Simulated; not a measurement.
Reaction (ligand exchange at the Al–C bond): `[OH][AlH][CH]=S` + `BO` → `B[O][AlH][OH]` + `C=S`

Program: an electronic-structure code. Geometries: PBE0-D4/def2-TZVP. ΔE: electronic, gas phase. CCSD(T)/CBS adds triple-zeta CCSD(T) − MP2 to the extrapolated MP2 energy (def2 sets, frozen cores). This one scheme is used for every species. Functionals use def2-TZVPP. HSE06 is defined as in plane-wave codes. One conformer a species, not always the lowest.

```csv
level,ΔE (kJ/mol)
LDA (SPW92),-117.2
PBE-D4,-115.9
revPBE-D4,-114.8
PBE0-D4,-121.6
CAM-B3LYP-D4,-136.4
ωB97X-V,-129.1
HSE06,-122.9
BHLYP,-142.0
```

Problem. What does CCSD(T)/CBS give? (Estimate.)

Solution. The program gave: -128.3 kJ/mol. The listed levels differ from it by 11.1, 12.4, 13.5, 6.7, -8.1, -0.8, 5.4, -13.7 kJ/mol.

Problem. What do rigid-rotor, harmonic-oscillator terms from PBE0-D4/def2-TZVP frequencies (298.15 K, 1 bar) make of the CCSD(T)/CBS value? (An estimate is asked.)

Solution. The program gave: ΔZPE = -3.9 kJ/mol, ΔH = -130.7 kJ/mol, ΔS = 6 J/(mol·K), ΔG = -132.4 kJ/mol.

Largest T1 diagnostic among the species: 0.016.

From BLYP to BHLYP (50 % exact exchange), in def2-TZVPP and without D4, ΔE moves by −10.0 kJ/mol. The D4 term adds +3.5 kJ/mol with B3LYP and +1.8 kJ/mol with PBE0; it sums over pairs of atoms, weighted by their polarisabilities, and B3LYP, whose exchange is more repulsive, gets the larger term.

B3LYP here is the variant with VWN-RPA as its local correlation; programs differ in this.

CCSD(T)/CBS has its own doubt, a few kJ/mol and more with outer-core shells, so smaller differences from it don't rank the levels.

Wall-clock times of runs on species here (4 to 8 atoms): revPBE-D4/def2-TZVPP single point (4 runs), 0.55 to 2.6 s each; CAM-B3LYP-D4/def2-TZVPP single point (4 runs), 0.75 to 3.9 s each; wB97X-V/def2-TZVPP single point (4 runs), 1.9 to 9 s each; PBE0-D4/def2-TZVP vibrational analysis (4 runs), 12 s to 2.4 min each. They ran on 2 threads of Arm Neoverse V1 or Intel Xeon Platinum 8259CL (where recorded). Some hosts were shared, so the times are rough. The program was a development build.
